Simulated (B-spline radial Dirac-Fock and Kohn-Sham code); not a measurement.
# Energy-loss ionisation edge N7 (4f7/2) of Es

System: atomic einsteinium, configuration [Rn] 5f11 7s2. Level of theory: the first Born approximation with generalised oscillator strengths from a Dirac-Hartree-Slater potential (longitudinal and transverse terms; continuum final states only, so no white lines or fine structure); a radial B-spline solver. The edge is taken at 555.1 eV (orbital energy of the model).

Input of the calculation (task.json; shells as n, l, electrons):

```json
{"items": [{
  "Z": 99,
  "q": 0,
  "cfg": [[1, 0, 2], [2, 0, 2], [2, 1, 6], [3, 0, 2], [3, 1, 6], [3, 2, 10], [4, 0, 2], [4, 1, 6], [4, 2, 10], [4, 3, 14], [5, 0, 2], [5, 1, 6], [5, 2, 10], [5, 3, 11], [6, 0, 2], [6, 1, 6], [7, 0, 2]],
  "A": 252,
  "rrms": 5.8505,
  "do": "eels",
  "beams": [[60, 10], [60, 50], [80, 5], [100, 50], [120, 5], [120, 10], [120, 20], [120, 50], [200, 10], [200, 20], [300, 10], [300, 20], [300, 50], [300, 100]]
}]}
```

Run with: `python xray2_run.py task.json out`

Partial cross sections σ(β, Δ) in barn, integrated over a window Δ above the edge and up to the collection semi-angle β, for parallel illumination:

```
E₀ (kV)  β (mrad)  Δ = 25 eV  Δ = 50 eV  Δ = 100 eV  Δ = 200 eV  Δ = 300 eV
     60        10       60.5        135         868        4810        7970
     60        50        214        502        2560       13800       23900
     80         5       29.3       64.6         418        2270        3700
    100        50        176        416        2040       10900       19000
    120         5       33.6       74.5         492        2740        4540
    120        10       61.5        138         902        5170        8770
    120        20       98.5        225        1350        7700       13300
    120        50        163        389        1880       10000       17400
    200        10       60.1        136         880        5100        8750
    200        20       90.4        209        1200        6810       11800
    300        10       60.0        137         867        5050        8720
    300        20       87.0        203        1120        6280       10900
    300        50          ?          ?           ?           ?           ?
    300       100        121        289        1340        7000       12200
```

Task: Give the row for 300 kV and 50 mrad.

Result: 116 b for 25 eV, 279 b for 50 eV, 1320 b for 100 eV, 6950 b for 200 eV, 12100 b for 300 eV.
